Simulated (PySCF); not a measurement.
**Ionisation energy of Rn⁺ by level of theory**

Rn⁺ [Xe] 4f14 5d10 6s2 6p5 [6p1/2^2 6p3/2^3, M_J = 3/2] → Rn²⁺ [Xe] 4f14 5d10 6s2 6p4 [6p1/2^2 6p3/2^2, M_J = 2], as a difference of total energies. All numbers are calculated (PySCF 2.14, the two-component X2C-1e Hamiltonian, in x2c-TZVPPall-2c (11s11p9d3f, 110 functions)). Correlated levels: [Kr] 4d10 4f14 frozen; the 24 highest virtual spinors dropped. "Screened" scales the spin-orbit matrix elements by Boettger's factors to mimic the two-electron term; Breit and QED terms are absent.

| method | ionisation energy (eV) |
| --- | --- |
| GHF (spin-free) | 18.817 |
| GMP2 (spin-free) | 19.661 |
| GHF (screened spin-orbit) | 17.859 |
| GMP2 (screened spin-orbit) | 18.730 |

**Question.** How much does correlation contribute at GMP2 (screened spin-orbit)?

**Answer.** 18.730 − (17.859) = 0.871 eV, measured against GHF (screened spin-orbit).

The spin-free rows relax to the high-spin LS determinant and lack the spin-orbit shift.

Errors of the correlated levels include the incompleteness of this basis and the frozen core.

The labels give the starting determinants; with spin-orbit coupling the two ends relaxed to ⟨J²⟩ = 3.76, ⟨L²⟩ = 2.29, ⟨S²⟩ = 1.03 and ⟨J²⟩ = 6.03, ⟨L²⟩ = 3.14, ⟨S²⟩ = 1.82.

For comparison: 18.99 ± 0.06 eV (theoretical estimate listed by NIST; NIST Atomic Spectra Database, ionization energies).
